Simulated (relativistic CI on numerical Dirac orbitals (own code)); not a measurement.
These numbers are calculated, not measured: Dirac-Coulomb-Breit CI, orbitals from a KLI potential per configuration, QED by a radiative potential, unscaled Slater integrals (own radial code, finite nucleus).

The strongest absorption lines from the ground level of an ion, among the configurations computed and to levels below about 112 eV (vacuum wavelength in Å, gf): 113.37 (0.46), 114.06 (0.72), 114.37 (0.24), 114.39 (0.31), 114.53 (0.59), 116.63 (0.44), 117.86 (0.35), 121.16 (0.19).

Q: Which ion is it?
A. Ra¹³⁺
B. Rn¹¹⁺
C. Th¹⁷⁺
D. Th¹⁵⁺

A: D. Th¹⁵⁺ has 75 electrons and the ground level 4f14 5s2 5p6 5d7 4F_9/2; the strongest line goes to 4f14 5s2 5p6 5d6 6p 4G°_11/2. The pattern of lines fixes the number of electrons, and along that sequence the line energies rise steadily with the charge (about as its square where n changes within one kind of shell, about linearly where n is kept but much faster in heavy ions where fine structure, which grows about as Z⁴, sets the gap, and irregularly where shells cross), which fixes Z. Configurations outside the model, such as inner-shell arrays, can give stronger lines. At this charge energies of transitions that change n are usually good to better than 1 %, and those within a shell (Δn = 0) to a few per cent. Terms inside the open d or f shell come out 10 to 20 % too wide with unscaled integrals. Levels and lines within the n = 5 or 6 shells can be off by up to 10 % or somewhat more, and those that change n by about 2 %, since core polarisation is missing.

LS names give the leading component of a level, which can be under half, so a name can repeat, a term be missing and a line seem to break the LS rules.

Cost: the run behind this needed 2.9 s (wall time) on one thread (processor not recorded).
